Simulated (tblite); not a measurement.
Compound: C4H10ClFSi.
Structure used (GFN2-xTB), in Å, numbered top down from 1:
```
atom  x, y, z in Å
C1    -1.6295    0.6852   -1.1772
C2    -0.6089   -0.1639   -0.4357
C3    -1.2608   -0.9437    0.6975
F4    -0.1182   -1.1131   -1.3566
Si5    0.9316    0.8574    0.1244
C6     2.2836   -0.3921    0.6232
Cl7    3.7341    0.5202    1.1209
H8    -1.9890    1.4766   -0.5261
H9    -2.4735    0.0762   -1.4977
H10   -1.1749    1.1330   -2.0572
H11   -1.6415   -0.2537    1.4447
H12   -2.0859   -1.5438    0.3167
H13   -0.5411   -1.6114    1.1651
H14    0.5610    1.6829    1.2761
H15    1.4123    1.6578   -1.0002
H16    2.0079   -1.0167    1.4700
H17    2.5858   -1.0388   -0.1977
```

Calculated harmonic vibrations of the isolated species, GFN2-xTB (tblite), most abundant isotopes, no scaling. Against measured fundamentals such values can be off by several per cent, at times by over 20. Modes of hydrogen on silicon can be 10 to 20 % off. One conformer, not necessarily the lowest.

Harmonic wavenumbers (cm⁻¹): 34.8, 47.8, 81.9, 165.6, 179.8, 201.6, 224.7, 250.3, 355.6, 371.3, 410.9, 463.1, 570.4, 609.1, 677.6, 711.0, 733.7, 750.5, 768.2, 855.6, 944.1, 956.1, 1006.2, 1085.0, 1141.6, 1183.9, 1187.3, 1204.1, 1394.9, 1407.9, 1420.6, 1473.8, 1484.2, 1489.5, 1502.3, 2266.9, 2293.9, 2992.8, 2995.9, 3017.7, 3021.6, 3041.0, 3045.4, 3048.6, 3053.2.

A = 3808, B = 762.8, C = 739.7 MHz; mass 140.022 u (most abundant isotopes); point group C1, symmetry number 1.

Problem. What is the zero-point energy?

Solution. ½Σν̃ = 28061 cm⁻¹ = 80.23 kcal/mol.

Problem. Give the ideal-gas entropy at 273.15 K and 1 bar in the rigid-rotor, harmonic-oscillator model (classical rotation).

Solution. Translation 40.31, rotation 29.13, vibration 29.35: S = 98.8 cal/(mol K).

Problem. And Cp and H(273.15 K) − H(0)?

Solution. Cp = 36.27 cal/(mol K), of which vibrations give 28.32 (their classical limit is 45 R = 89.4); H(273.15 K) − H(0) = 6.25 kcal/mol without the zero-point energy, 4.08 from vibrations.

Problem. How do the functions run with temperature in this model?

Solution. 
| T (K) | S (cal/(mol K)) | Cp (cal/(mol K)) | H − H(0) (kcal/mol) | G − H(0) (kcal/mol) | ln q(vib) |
| --- | --- | --- | --- | --- | --- |
| 150 | 80.8 | 24.7 | 2.49 | -9.63 | 3.77 |
| 250 | 95.7 | 34.2 | 5.44 | -18.48 | 6.61 |
| 298.15 | 102.1 | 38.5 | 7.19 | -23.24 | 7.94 |
| 400 | 114.6 | 46.9 | 11.54 | -34.29 | 10.66 |
| 600 | 136.1 | 59.4 | 22.26 | -59.42 | 15.74 |
| 900 | 162.7 | 71.6 | 42.06 | -104.39 | 22.65 |

q(vib) and H(0) count from the zero-point level.

Problem. Blend soft modes into free rotors: weight 1/[1 + (100 cm⁻¹/ν̃)⁴] for the oscillator and the rest for a rotor with moment μB/(μ + B), μ = h/(8π²ν), B = 10⁻⁴⁴ kg m². What vibrational entropy results?

Solution. 26.19 cal/(mol K) in place of 29.35, which changes −T·S at 273.15 K by +0.86 kcal/mol.

Problem. What must be added to the electronic energy to get the Gibbs energy at 273.15 K and 1 bar?

Solution. ZPE + [H(273.15 K) − H(0)] − T·S = 80.23 + 6.25 − 26.98 = 59.50 kcal/mol.

Hindered rotation and anharmonicity are outside this model. Other conformers, if any are populated, would add a mixing term that is left out. The structure is chiral; the term R ln 2 for an equal mix with its mirror image is left out.

The GFN2-xTB harmonic vibrations run behind this (17 atoms in its input) took 0.48 s of wall time on one thread of Arm Neoverse V2. The host was shared with other jobs.
